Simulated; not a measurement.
`BBC[SiH3]` + `CC(C)(C)[O][AlH2]` → `BB[O][AlH2]` + `CC(C)(C)C[SiH3]`  (redistribution)

Calculated with an electronic-structure code (gas phase, PBE0-D4/def2-TZVP geometries, no zero-point term in ΔE). CBS: MP2 limit from def2 TZ/QZ plus the TZ coupled-cluster correction, frozen cores. DFT in def2-TZVPP. HSE06 is defined as in plane-wave codes. Each species was taken in one conformer, which may not be the lowest.

```json
{"level": "LDA (SPW92)", "ΔE (kcal/mol)": "-26.9", "difference from CCSD(T)/CBS": "2.9"}
{"level": "r2SCANh-D4", "ΔE (kcal/mol)": "-27.3", "difference from CCSD(T)/CBS": "2.5"}
{"level": "revPBE", "ΔE (kcal/mol)": "-25.7", "difference from CCSD(T)/CBS": "4.1"}
{"level": "PBE0", "ΔE (kcal/mol)": "-27.3", "difference from CCSD(T)/CBS": "2.5"}
{"level": "HSE06", "ΔE (kcal/mol)": "-27.2", "difference from CCSD(T)/CBS": "2.6"}
{"level": "HF/def2-SVP", "ΔE (kcal/mol)": "-30.6", "difference from CCSD(T)/CBS": "-0.8"}
{"level": "CCSD(T)/def2-SVP", "ΔE (kcal/mol)": "-31.7", "difference from CCSD(T)/CBS": "-1.9"}
{"level": "HF/def2-TZVPP", "ΔE (kcal/mol)": "-29.9", "difference from CCSD(T)/CBS": "-0.1"}
{"level": "CCSD(T)/def2-TZVPP", "ΔE (kcal/mol)": "-29.9", "difference from CCSD(T)/CBS": "-0.1"}
{"level": "HF/def2-QZVPP", "ΔE (kcal/mol)": "-30.0", "difference from CCSD(T)/CBS": "-0.2"}
{"level": "CCSD(T)/CBS", "ΔE (kcal/mol)": "-29.8", "difference from CCSD(T)/CBS": "0"}
```

Largest T1 diagnostic among the species: 0.014.

Leaving LDA and LC-ωPBE aside and taking each functional with its dispersion term where it has one, the values, not all of them listed here, spread over 3.0 kcal/mol, from BHLYP-D4 to PBE-D4. LDA lies −0.8 kcal/mol from PBE without D4. From PBE to PBE0 (25 % exact exchange), in def2-TZVPP and without D4, ΔE moves by −1.2 kcal/mol.

CCSD(T)/CBS has its own doubt, a few kJ/mol and more with outer-core shells, so smaller differences from it don't rank the levels.

Wall-clock times of runs on species here (9 to 20 atoms): BHLYP-D4/def2-TZVPP single point (4 runs), 2.9 to 13 s each on 2 threads, plus one NVIDIA H100 GPU for 2 of the runs; PBE0-D4/def2-TZVP vibrational analysis (2 runs), 1.8 to 3.5 min each on 2 threads. They ran on AMD EPYC 7R13 or Arm Neoverse V1 (where recorded). Some hosts and some GPUs were shared, so the times are rough. The program was a development build.
